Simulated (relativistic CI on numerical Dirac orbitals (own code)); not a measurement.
Electric-dipole transitions in Lr XXXII

Computed by Dirac-Coulomb-Breit CI, KLI orbitals optimised for each configuration, a model potential for QED, unscaled Slater integrals (own radial code, finite nucleus).

CI space (outside the closed core [Kr] 4d10 4f14): 5s2 5p6 5d4, 5s2 5p6 5d3 5f, 5s2 5p5 5d5, 5s2 5p6 5d3 6s, 5s2 5p6 5d3 5g, 5s2 5p5 5d4 5f, 5s 5p6 5d5, 5s2 5p6 5d3 6p, 5s2 5p6 5d2 5f 6s, 5s2 5p5 5d4 5g, 5s 5p6 5d4 5f, 5s2 5p6 5d2 6s 6p, 5s2 5p6 5d3 6d, 5s2 5p6 5d2 5f 5g, 5s2 5p6 5d3 7s, 5s2 5p6 5d2 6s2, 5s2 5p6 5d 5f 6s2, 5s2 5p6 5d 5g 6s2, 5s2 5p5 5d2 5f 6s2, 5p6 5d6, 5p5 5d7, 5p5 5d6 5f. Double excitations out of closed p, d and f shells are left out; levels of such configurations are missing from the list, as are those of other unlisted configurations, and high levels can miss mixing partners. These lack a partner that the ground configuration has and come out too high: 5s2 5p5 5d4 5g.

```
λ vac (nm)                  Lower                       Upper   A (s⁻¹)        gf  Branching (%)
    5.6664   5s2 5p6 5d4 3F_4 [3]  5s2 5p6 5d3 5f 3G°_4 [253]  1.02e+12  4.43e+00           20.1
    5.6737  5s2 5p6 5d4 3G_4 [14]  5s2 5p6 5d3 5f 1H°_5 [359]  1.65e+12  8.78e+00           37.2
    5.6985   5s2 5p6 5d4 5D_2 [4]  5s2 5p6 5d3 5f 5F°_3 [250]  2.54e+12  8.66e+00           51.5
    5.7023   5s2 5p6 5d4 3F_4 [3]  5s2 5p6 5d3 5f 3G°_5 [245]  4.90e+12  2.63e+01           99.7
    5.7097   5s2 5p6 5d4 3F_3 [5]  5s2 5p6 5d3 5f 3G°_4 [253]  3.97e+12  1.74e+01           78.0
    5.7163   5s2 5p6 5d4 5D_1 [2]  5s2 5p6 5d3 5f 3S°_1 [223]  3.12e+12  4.59e+00           82.4
    5.7168  5s2 5p6 5d4 3H_5 [10]  5s2 5p6 5d3 5f 3I°_6 [341]  4.05e+12  2.58e+01           76.8
    5.7177  5s2 5p6 5d4 1I_6 [11]  5s2 5p6 5d3 5f 1K°_7 [342]  5.08e+12  3.73e+01          100.0
    5.7200   5s2 5p6 5d4 3P_0 [1]  5s2 5p6 5d3 5f 3D°_1 [135]  3.83e+12  5.64e+00           98.3
    5.7214   5s2 5p6 5d4 3F_3 [5]  5s2 5p6 5d3 5f 5F°_3 [250]  2.18e+12  7.50e+00           44.3
    5.7280   5s2 5p6 5d4 5D_1 [2]  5s2 5p6 5d3 5f 3D°_2 [222]  2.13e+12  5.25e+00           55.0
    5.7348   5s2 5p6 5d4 5D_2 [4]  5s2 5p6 5d3 5f 3F°_2 [243]  2.93e+12  7.23e+00           61.9
    5.7406   5s2 5p6 5d4 3H_4 [8]  5s2 5p6 5d3 5f 3H°_4 [330]  2.01e+12  8.94e+00           55.2
    5.7428  5s2 5p6 5d4 3F_3 [13]  5s2 5p6 5d3 5f 3F°_4 [344]  3.06e+12  1.36e+01           68.8
    5.7436  5s2 5p6 5d4 1I_6 [11]  5s2 5p6 5d3 5f 3I°_6 [341]  1.22e+12  7.86e+00           23.2
    5.7522  5s2 5p6 5d4 3G_4 [14]  5s2 5p6 5d3 5f 3G°_5 [345]  1.73e+12  9.46e+00           38.9
    5.7573   5s2 5p6 5d4 5D_3 [9]  5s2 5p6 5d3 5f 3G°_3 [327]  1.92e+12  6.68e+00           53.2
    5.7608  5s2 5p6 5d4 3F_2 [15]  5s2 5p6 5d3 5f 3G°_3 [348]  2.53e+12  8.80e+00           55.7
    5.7827   5s2 5p6 5d4 5D_2 [6]  5s2 5p6 5d3 5f 5P°_1 [318]  3.42e+12  5.14e+00           79.8
    5.7915   5s2 5p6 5d4 3F_4 [3]  5s2 5p6 5d3 5f 3F°_4 [226]  3.60e+12  1.63e+01           86.3
    5.7957  5s2 5p6 5d4 3G_4 [14]  5s2 5p6 5d3 5f 3G°_5 [338]  1.59e+12  8.81e+00           43.7
    5.8037  5s2 5p6 5d4 1D_2 [18]  5s2 5p6 5d3 5f 1F°_3 [366]  2.71e+12  9.56e+00           60.7
    5.8212  5s2 5p6 5d4 3F_4 [17]  5s2 5p6 5d3 5f 1H°_5 [359]  2.12e+12  1.18e+01           47.6
    5.8741  5s2 5p6 5d4 3H_6 [24]  5s2 5p6 5d3 5f 3I°_7 [396]  4.00e+12  3.11e+01           99.7
    5.8894  5s2 5p6 5d4 5D_4 [20]  5s2 5p6 5d3 5f 3G°_5 [389]  1.63e+12  9.34e+00           43.1
    5.8948  5s2 5p6 5d4 3G_5 [23]  5s2 5p6 5d3 5f 3H°_6 [393]  2.74e+12  1.85e+01           71.7
    5.8960  5s2 5p6 5d4 5D_4 [20]  5s2 5p6 5d3 5f 3G°_4 [385]  2.08e+12  9.76e+00           55.0
    5.9277  5s2 5p6 5d4 3D_3 [26]  5s2 5p6 5d3 5f 1G°_4 [398]  2.67e+12  1.27e+01           70.8
    5.9523  5s2 5p6 5d4 3G_5 [23]  5s2 5p6 5d3 5f 3G°_5 [389]  1.89e+12  1.11e+01           49.9
    6.0821  5s2 5p6 5d4 1I_6 [11]  5s2 5p6 5d3 5f 3H°_6 [290]  1.60e+12  1.15e+01           77.7
```

Terms are leading LS components. Brackets give the number of a level in order of energy, since labels repeat. The list gives strong lines, with weight on those to low levels, without lines whose two gauges differ by over a factor of 2.5, among the lowest 400 of 10155 levels, so that lines to higher ones, which can be the strongest, are missing. Levels whose partners in the same complex of configurations lie outside the list can be far off, and so can their lines. Rates are taken at the computed energies, electric ones in the length gauge.

At this charge energies of transitions that change n are usually good to better than 1 %, and those within a shell (Δn = 0) to a few per cent. Terms inside the open d or f shell come out 10 to 20 % too wide with unscaled integrals.

LS names give the leading component of a level, which can be under half, so a name can repeat, a term be missing and a line seem to break the LS rules.

Cost: the run behind this took 15 s of wall time on one thread of Arm Neoverse V2. The host was shared, so the time is rough.
